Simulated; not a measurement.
Reactions of `[OH][AlH][CH2]Br`.

Gas-phase electronic energies from the program, PBE0-D4/def2-TZVP geometries. CCSD(T)/CBS adds triple-zeta CCSD(T) − MP2 to the extrapolated MP2 energy (def2 sets, frozen cores). This one scheme is used for every species. DFT in def2-TZVPP. B3LYP here is the variant with VWN-RPA as its local correlation; programs differ in this. Elements past krypton have def2 core potentials. For Br, I, Se outer-core shells are correlated without core-valence functions, which leaves a few kJ/mol of doubt a bond. Scalar relativity is left out up to krypton. Each species was taken in one conformer, which may not be the lowest. Close contacts that the SMILES don't draw, and that count in the energies: Br···Al 2.72 Å in `[OH][AlH][CH2]Br`.

```tsv
reaction	B3LYP-D4 (eV)	ωB97X-V (eV)	MP2/CBS(def2) (eV)	CCSD/CBS(def2) (eV)	CCSD(T)/CBS(def2) (eV)
`[OH][AlH][CH2]Br` + `C#CO` → `C#CO[CH2][AlH][OH]` + HBr	0.23	0.15	0.27	0.27	0.24
`[OH][AlH][CH2]Br` + HI → `[OH][AlH][I]` + `CBr`	-1.55	-1.58	-1.68	-1.62	-1.59
`[OH][AlH][CH2]Br` + `[SiH3]P` → `[OH][AlH][SiH2]P` + `CBr`	-0.04	-0.02	0.05	-0.01	0.00
`[OH][AlH][CH2]Br` + `C[SeH]` → `C[Se][AlH][OH]` + `CBr`	-1.14	-1.14	-1.21	-1.17	-1.16
`[OH][AlH][CH2]Br` + `C=S` → `[OH][AlH][CH]=S` + `CBr`	-0.06	-0.05	-0.04	-0.04	-0.04
`[OH][AlH][CH2]Br` + CH₄ → `[CH3][AlH][CH2]Br` + H₂O	1.65	1.61	1.61	1.59	1.59
`[OH][AlH][CH2]Br` + BH₃ → `B[CH2][AlH][OH]` + HBr	-1.03	-1.02	-1.04	-1.02	-1.02
`[OH][AlH][CH2]Br` + HI → `BrCI` + `[OH][AlH2]`	0.69	0.71	0.61	0.69	0.68
`[OH][AlH][CH2]Br` + H₂S → `[OH][AlH][SH]` + `CBr`	-1.13	-1.14	-1.16	-1.14	-1.12
`[OH][AlH][CH2]Br` + HBr → `BrCBr` + `[OH][AlH2]`	0.78	0.78	0.79	0.82	0.82
```

Largest T1 diagnostic: 0.016, for `C=S`.

Wall-clock times of runs on species here (2 to 11 atoms): PBE0-D4/def2-TZVPP single point (23 runs), 0.2 to 5 s each; wB97X-V/def2-TZVPP single point (23 runs), 0.45 to 14 s each; PBE0-D4/def2-TZVP relaxation (23 runs), 0.6 s to 2.6 min each; PBE0-D4/def2-TZVP vibrational analysis (20 runs), 0.8 s to 3.2 min each. They ran on 2 to 4 threads of various AMD EPYC, Arm Neoverse and Intel Xeon processors (where recorded). Some hosts were shared with other jobs. The program was a development build.
